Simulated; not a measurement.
Two isomers of C2H5AlFN: A = `C[C]1(F)[NH][AlH]1`, B = `C=C(F)[NH][AlH2]`.

Calculated with an electronic-structure code (gas phase, PBE0-D4/def2-TZVP geometries, no zero-point term in ΔE). CCSD(T)/CBS is the MP2 limit (def2-TZVPP, def2-QZVPP) plus CCSD(T) − MP2 in def2-TZVPP, frozen cores. Functionals use def2-TZVPP. B3LYP here is the variant with VWN-RPA as its local correlation; programs differ in this. One conformer a species, not always the lowest.

(1) Which isomer does CCSD(T)/CBS put lower? Give the gap. (An estimate is asked.)

(2) Give E(B) − E(A) in kcal/mol with CCSD/def2-TZVPP, r2SCAN-D4, B3LYP-D4, ωB97M-V, PBE-D4, PBE0-D4, B3LYP. (Estimate.)

Largest T1 diagnostic: 0.014.

## Answers

(1) Computed: B, by 22.1 kcal/mol.

(2) The calculation gave: CCSD/def2-TZVPP -24.7, r2SCAN-D4 -22.4, B3LYP-D4 -25.4, ωB97M-V -22.9, PBE-D4 -20.1, PBE0-D4 -21.6, B3LYP -25.6. None reverses the order clearly.

From PBE to PBE0 (25 % exact exchange), in def2-TZVPP and without D4, E(B) − E(A) moves by −1.5 kcal/mol. In def2-TZVPP, CCSD(T) changes the Hartree–Fock value by +10.6 kcal/mol (the triples alone add +1.2 kcal/mol) and MP2 changes it by +12.0 kcal/mol.

Wall times of runs on species here (10 atoms): PBE-D4/def2-TZVPP single point (2 runs), 1.7 to 1.9 s each; B3LYP-D4/def2-TZVPP single point (2 runs), 2.7 to 3.4 s each; MP2/def2-QZVPP single point (2 runs), 12 to 15 s each; CCSD(T)/def2-TZVPP single point (2 runs), 72 to 93 s each. They ran on 4 threads of Arm Neoverse V2. The hosts were shared, and the program was a development build.
